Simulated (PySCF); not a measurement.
I2Pb, charge -2, singlet, geometry from GFN2-xTB of the parent state (such geometries of metal compounds can be far from the true shape) (a state made from the parent by changing its charge) (core potentials on I, Pb) (in this run its highest filled SCF level lies above zero, so its values depend strongly on the basis, on diffuse functions most of all); B3LYP/def2-SVP run with PySCF.

The PySCF input:
```python
from pyscf import gto, scf, dft

mol = gto.Mole()
mol.atom = '''
    Pb   -0.00854515   -0.00723813    0.96510244
    I     1.16675138   -2.05197763   -0.75174815
    I    -1.15353057    2.06317624   -0.74142921
'''
mol.basis = 'def2-svp'
mol.ecp = {'I': 'def2-svp', 'Pb': 'def2-svp'}
mol.charge = -2
mol.verbose = 4
mol.build()

mf = dft.RKS(mol)
mf.xc = 'b3lyp'
mf.kernel()
```

Output, abridged:

```
PySCF version 2.14.0

[INPUT] verbose = 4
[INPUT] num. atoms = 3
[INPUT] num. electrons = 74
[INPUT] charge = -2
[INPUT] spin (= nelec alpha-beta = 2S) = 0
[INPUT] symmetry False subgroup None
[INPUT] Mole.unit = angstrom
[INPUT] Symbol           X                Y                Z      unit          X                Y                Z       unit  Magmom
[INPUT]  1 Pb    -0.008545150000  -0.007238130000   0.965102440000 AA   -0.016147993193  -0.013678083354   1.823779293749 Bohr   0.0
[INPUT]  2 I      1.166751380000  -2.051977630000  -0.751748150000 AA    2.204840563658  -3.877675734434  -1.420598118148 Bohr   0.0
[INPUT]  3 I     -1.153530570000   2.063176240000  -0.741429210000 AA   -2.179856853613   3.898838040310  -1.401098147653 Bohr   0.0

nuclear repulsion = 269.549704807124
number of shells = 30
number of NR pGTOs = 183
number of NR cGTOs = 78
basis = def2-svp
ecp = {'I': 'def2-svp', 'Pb': 'def2-svp'}

******** <class 'pyscf.dft.rks.RKS'> ********
method = RKS
initial guess = minao
damping factor = 0
level_shift factor = 0
DIIS = <class 'pyscf.scf.diis.CDIIS'>
diis_start_cycle = 1
diis_space = 8
diis_damp = 0
SCF conv_tol = 1e-09
SCF conv_tol_grad = None
SCF max_cycles = 50
direct_scf = True
direct_scf_tol = 1e-13
XC library pyscf.dft.libxc version 7.1.2
    S. Lehtola, C. Steigemann, M. J. T. Oliveira, and M. A. L. Marques,  SoftwareX 7, 1–5 (2018)
XC functionals = b3lyp
    P. J. Stephens, F. J. Devlin, C. F. Chabalowski, and M. J. Frisch,  J. Phys. Chem. 98, 11623 (1994)
radial grids:
    Treutler-Ahlrichs [JCP 102, 346 (1995); DOI:10.1063/1.469408] (M4) radial grids

becke partition: Becke, JCP 88, 2547 (1988); DOI:10.1063/1.454033
pruning grids: <function nwchem_prune>
grids dens level: 3
symmetrized grids: False
atomic radii adjust function: <function treutler_atomic_radii_adjust>
small_rho_cutoff = 0
Set gradient conv threshold to 3.16228e-05
Initial guess from minao.
tot grids = 67144
init E= -701.470808169762
  HOMO = -1.30881335595062  LUMO = -1.2971678280875  gap/eV = 0.31689
cycle= 1 E= -784.57114405913  delta_E= -83.1  |g|= 4.39  |ddm|= 17.9
  HOMO = 0.442592554404587  LUMO = 0.493663580933851  gap/eV = 1.38971
cycle= 2 E= -784.46455451471  delta_E= 0.107  |g|= 3.98  |ddm|= 13.9
  HOMO = 0.245790050651157  LUMO = 0.274695194678484  gap/eV = 0.78655
cycle= 3 E= -788.394913319415  delta_E= -3.93  |g|=  0.6  |ddm|= 8.12
  HOMO = 0.18925034376678  LUMO = 0.249619126572948  gap/eV = 1.64272
cycle= 4 E= -788.493494971697  delta_E= -0.0986  |g|= 0.411  |ddm|= 2.04
  HOMO = 0.2279355099947  LUMO = 0.281109512978496  gap/eV = 1.44694
cycle= 5 E= -788.56468506098  delta_E= -0.0712  |g|= 0.0843  |ddm|= 0.894
  HOMO = 0.214528341119427  LUMO = 0.26958507709222  gap/eV = 1.49817
cycle= 6 E= -788.566997270806  delta_E= -0.00231  |g|= 0.0289  |ddm|= 0.212
  HOMO = 0.216481836923426  LUMO = 0.271485015848169  gap/eV = 1.49671
cycle= 7 E= -788.567287169605  delta_E= -0.00029  |g|= 0.005  |ddm|= 0.0498
  HOMO = 0.216488263262157  LUMO = 0.271504308857329  gap/eV = 1.49706
cycle= 8 E= -788.567295720904  delta_E= -8.55e-06  |g|= 0.000794  |ddm|= 0.00723
  HOMO = 0.216604483444286  LUMO = 0.271616148031483  gap/eV = 1.49694
cycle= 9 E= -788.567296049064  delta_E= -3.28e-07  |g|= 8.64e-05  |ddm|= 0.00194
  HOMO = 0.216600004407598  LUMO = 0.271612772495882  gap/eV = 1.49697
cycle= 10 E= -788.567296051497  delta_E= -2.43e-09  |g|= 2.9e-05  |ddm|= 0.000216
  HOMO = 0.216597255305112  LUMO = 0.271610438890735  gap/eV = 1.49698
cycle= 11 E= -788.567296051788  delta_E= -2.91e-10  |g|= 1.9e-06  |ddm|= 4.8e-05
  HOMO = 0.216597868201839  LUMO = 0.271610904315614  gap/eV = 1.49698
Extra cycle  E= -788.567296051794  delta_E= -6.37e-12  |g|= 2.38e-06  |ddm|= 9.77e-06
converged SCF energy = -788.567296051794
```
